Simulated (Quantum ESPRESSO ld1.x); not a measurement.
Rn, configuration [Rn]. All-electron calculation, Dirac Kohn-Sham, exchange-only PBE, spin-unpolarised, spherical densities, point nucleus. Program: ld1.x of Quantum ESPRESSO 7.5. Some entries of the table are withheld. Estimate them.

orbital,occ.,eigenvalue (hartree),r(max) (bohr),<r> (bohr)
1s1/2,2,-3618.19,0.0091,0.01503
2s1/2,2,-658.154,0.054,0.06249
2p1/2,2,(1),0.040,0.05102
2p3/2,4,(2),0.047,0.06045
3s1/2,2,-161.335,0.150,0.1625
3p1/2,2,-149.989,0.140,(3)
3p3/2,4,-127.116,0.157,(4)
3d3/2,4,-108.775,0.121,0.1475
3d5/2,6,-103.988,0.126,0.1526
4s1/2,2,-38.4099,0.337,0.3564
4p1/2,2,-33.4170,(5),0.3563
4p3/2,4,-27.6671,(6),0.3916
4d3/2,4,-19.6100,0.357,0.3924
4d5/2,6,-18.5394,0.366,0.4034
4f5/2,6,(7),0.319,0.4045
4f7/2,8,(8),0.324,0.4103
5s1/2,2,-7.33409,0.722,0.7695
5p1/2,2,(9),0.751,0.8116
5p3/2,4,(10),0.820,0.8959
5d3/2,4,-1.74417,0.925,1.059
5d5/2,6,-1.58201,0.947,1.094
6s1/2,2,-0.76252,1.64,1.870
6p1/2,2,-0.34566,1.88,2.250
6p3/2,4,-0.21698,2.16,2.645

Answer. 
(1) 2p1/2 eigenvalue (hartree): -633.053
(2) 2p3/2 eigenvalue (hartree): -531.925
(3) 3p1/2 <r> (bohr): 0.1532
(4) 3p3/2 <r> (bohr): 0.1703
(5) 4p1/2 r(max) (bohr): 0.335
(6) 4p3/2 r(max) (bohr): 0.368
(7) 4f5/2 eigenvalue (hartree): -8.02156
(8) 4f7/2 eigenvalue (hartree): -7.76286
(9) 5p1/2 eigenvalue (hartree): -5.52729
(10) 5p3/2 eigenvalue (hartree): -4.32515

Cost: the run behind this took 0.81 s on one thread (processor not recorded).
